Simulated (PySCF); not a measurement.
## Radon: a sound run and one with changed settings

Sound run: Rn [Rn], Rn⁺ [Xe] 4f14 5d10 6s2 6p5. Calculation: PySCF 2.14, in cc-pVTZ-PP with ECP60MDF (5s4p3d1f, 39 functions); scalar relativity through the core potential. In the sound run the correlated levels freeze 5s2 5p6 5d10 outside the core potential. The sound run starts from symmetry-adapted Hartree-Fock orbitals and uses a fine grid where one is needed.

Changed run: initial guess 1e, at most 50 SCF cycles.

```json
{"species": "Rn", "method": "UHF", "sound run (hartree)": "-287.54278", "changed run (hartree)": "-287.54278", "converged": "yes"}
{"species": "Rn", "method": "MN15", "sound run (hartree)": "-288.09596", "changed run (hartree)": "-288.09596", "converged": "yes"}
{"species": "Rn", "method": "CCSD(T)", "sound run (hartree)": "-287.68635", "changed run (hartree)": "-287.68635", "converged": "yes"}
{"species": "Rn⁺", "method": "M06-L", "sound run (hartree)": "-288.38744", "changed run (hartree)": "-288.38744", "converged": "yes"}
{"species": "Rn⁺", "method": "MP2", "sound run (hartree)": "-287.24371", "changed run (hartree)": "-287.24371", "converged": "yes"}
```

Here the plain start reaches the same solutions.

Cost: 20 of the runs behind this (PySCF) needed 0.02 to 2.2 s of wall time each (median 0.32 s), on one thread of Arm Neoverse V1. The hosts were shared with other jobs. Work shared with other runs, such as the integrals, isn't counted.
